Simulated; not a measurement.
Molecular dynamics of CH4BClF2

The input (input.yaml):

```yaml
crystal:
  periodic: [false, false, false]
  atoms:
    - { symbol: B, position_ang: [-0.7381, -0.2167, -0.5002] }
    - { symbol: Cl, position_ang: [-0.2382, -2.3216, -0.2998] }
    - { symbol: F, position_ang: [-0.6496, 0.0858, -1.7844] }
    - { symbol: F, position_ang: [-1.8888, -0.0148, 0.1169] }
    - { symbol: H, position_ang: [0.3879, -0.7597, 0.209] }
    - { symbol: C, position_ang: [0.6342, 0.5907, 0.4593] }
    - { symbol: H, position_ang: [1.6801, 0.4891, 0.1842] }
    - { symbol: H, position_ang: [0.3079, 1.5563, 0.0793] }
    - { symbol: H, position_ang: [0.5047, 0.5909, 1.5358] }
magnetization:
  spin_polarized: true
basis:
  gaussian: { orbitals: STO-3G }
hamiltonian:
  xc: r2scan
  dispersion: d4
md:
  timestep: 0.5
  n_steps: 150
  ensemble: nve
  temperature: 100.0
  initial_velocities: maxwell_boltzmann
  seed: 495611
```

Launched with:

```bash
$ dft run input.yaml --threads 1 --pin off --max-ram 2048MiB --backend cpu --events-out ev --progress --plain --runs-dir out
```

It starts from a rough guess of a transition structure, not a stationary point.

Output, in part (step lines, the closing report, with atoms numbered from 0):

```
md step     0: t =     0.00 fs  T =   100.0 K  F+E_penalty+E_count = -19497.45411855 eV  E_kin = 0.090482 eV  conserved = -19497.36363655 eV  (24 SCF iters)
md step     1: t =     0.50 fs  T =    91.3 K  F+E_penalty+E_count = -19497.44616873 eV  E_kin = 0.082595 eV  conserved = -19497.36357335 eV  (23 SCF iters)
md step     2: t =     1.00 fs  T =    85.2 K  F+E_penalty+E_count = -19497.44068129 eV  E_kin = 0.077128 eV  conserved = -19497.36355283 eV  (23 SCF iters)
md step     3: t =     1.50 fs  T =    82.2 K  F+E_penalty+E_count = -19497.43794603 eV  E_kin = 0.074353 eV  conserved = -19497.36359267 eV  (24 SCF iters)
md step     4: t =     2.00 fs  T =    81.4 K  F+E_penalty+E_count = -19497.43732414 eV  E_kin = 0.073646 eV  conserved = -19497.36367859 eV  (24 SCF iters)
md step     5: t =     2.50 fs  T =    81.5 K  F+E_penalty+E_count = -19497.43746833 eV  E_kin = 0.073698 eV  conserved = -19497.36376997 eV  (24 SCF iters)
md step     6: t =     3.00 fs  T =    80.8 K  F+E_penalty+E_count = -19497.43694283 eV  E_kin = 0.073122 eV  conserved = -19497.36382100 eV  (24 SCF iters)
md step     7: t =     3.50 fs  T =    78.6 K  F+E_penalty+E_count = -19497.43492739 eV  E_kin = 0.071124 eV  conserved = -19497.36380358 eV  (24 SCF iters)
[... lines left out ...]
Total energy: -19499.33699802 eV, -716.5874175518 hartree
Atom 0 at    -1.246628    -0.425593    -0.827963 Å, force     0.909340    -5.370173     0.582246 eV/Å
Atom 1 at    -0.366082    -2.305483    -0.404351 Å, force    -1.027762     3.020950    -0.239776 eV/Å
Atom 2 at    -1.004250    -0.166414    -2.070794 Å, force     0.127724     1.357825    -0.572375 eV/Å
Atom 3 at    -2.269197    -0.191750    -0.060928 Å, force     0.002949     0.998469     0.237178 eV/Å
Atom 4 at     3.025613     1.060019     2.147192 Å, force    -0.503636    -0.106295    -0.633465 eV/Å
Atom 5 at     2.154980     1.168118     1.460250 Å, force     0.329219     0.375529     1.306636 eV/Å
Atom 6 at     1.889370     2.225738     1.448419 Å, force     0.445588     0.413399    -0.756339 eV/Å
Atom 7 at     2.366689     0.731908     0.473841 Å, force    -0.219128     0.232215     0.228133 eV/Å
Atom 8 at     1.282706     0.740757     1.953237 Å, force    -0.064293    -0.921920    -0.152237 eV/Å
Dipole moment:    -0.305987     0.734914    -0.128951 e Å
```

The steps, from the saved trajectory:

| time (fs) | T (K) | potential energy less start (eV) | conserved less start (meV/atom) |
| --- | --- | --- | --- |
| 0.0 | 100 | 0.000 | 0.00 |
| 2.5 | 81 | 0.017 | -0.01 |
| 5.0 | 70 | 0.027 | 0.02 |
| 7.5 | 151 | -0.046 | 0.01 |
| 10.0 | 332 | -0.209 | 0.03 |
| 12.5 | 635 | -0.485 | -0.04 |
| 15.0 | 895 | -0.719 | -0.02 |
| 17.5 | 1351 | -1.133 | -0.13 |
| 20.0 | 1800 | -1.538 | -0.03 |
| 22.5 | 2264 | -1.960 | -0.17 |
| 25.0 | 2455 | -2.132 | -0.06 |
| 27.5 | 2492 | -2.167 | -0.25 |
| 30.0 | 2252 | -1.947 | 0.05 |
| 32.5 | 2260 | -1.956 | -0.19 |
| 35.0 | 2222 | -1.920 | 0.06 |
| 37.5 | 2364 | -2.051 | -0.25 |
| 40.0 | 2129 | -1.836 | -0.06 |
| 42.5 | 1941 | -1.666 | -0.04 |
| 45.0 | 2093 | -1.803 | 0.02 |
| 47.5 | 2572 | -2.238 | -0.17 |
| 50.0 | 2801 | -2.446 | -0.21 |
| 52.5 | 2707 | -2.359 | -0.04 |
| 55.0 | 2810 | -2.454 | -0.16 |
| 57.5 | 2927 | -2.559 | -0.06 |
| 60.0 | 2933 | -2.566 | -0.27 |
| 62.5 | 2491 | -2.163 | 0.05 |
| 65.0 | 2215 | -1.915 | -0.19 |
| 67.5 | 1881 | -1.611 | 0.11 |
| 70.0 | 1907 | -1.637 | -0.20 |
| 72.5 | 1839 | -1.572 | 0.12 |
| 75.0 | 2180 | -1.883 | -0.14 |

The run went to its last step. The conserved energy stayed within 0.29 meV per atom of its start (net change -0.14 meV per atom), so the integration is sound. The system heated up, since it started high on the potential surface and ran downhill. A run of 0.075 ps of so small a system gives no equilibrium averages. The orbitals stay closed-shell, which can raise the energy where a bond breaks towards radicals; this wasn't checked here. Limits of this set-up: minimal basis.

The step under study would form B1–C6, Cl2–H5 and break B1–Cl2, H5–C6. These pairs go: B1–C6 1.86 → 4.40 Å, Cl2–H5 1.76 → 5.42 Å, B1–Cl2 2.17 → 2.12 Å, H5–C6 1.40 → 1.11 Å. In the last frame they stand as before the step (other bonds may differ from the relaxed reactants and products). Also parted: B1–H5 1.44 → 5.41 Å. It ends as BClF2 + CH4. Pairs count as bonded within 1.25 times the sum of covalent radii (0.12 Å more for H–H).

Last frame:

```xyz
9
Properties=species:S:1:pos:R:3
B -1.247 -0.426 -0.828
Cl -0.366 -2.305 -0.404
F -1.004 -0.166 -2.071
F -2.269 -0.192 -0.061
H 3.026 1.060 2.147
C 2.155 1.168 1.460
H 1.889 2.226 1.448
H 2.367 0.732 0.474
H 1.283 0.741 1.953
```

The run took 4.2 min on 1 thread of AMD EPYC 9R45 96-Core Processor (Zen 5) (shared host), peak memory 0.18 GiB.
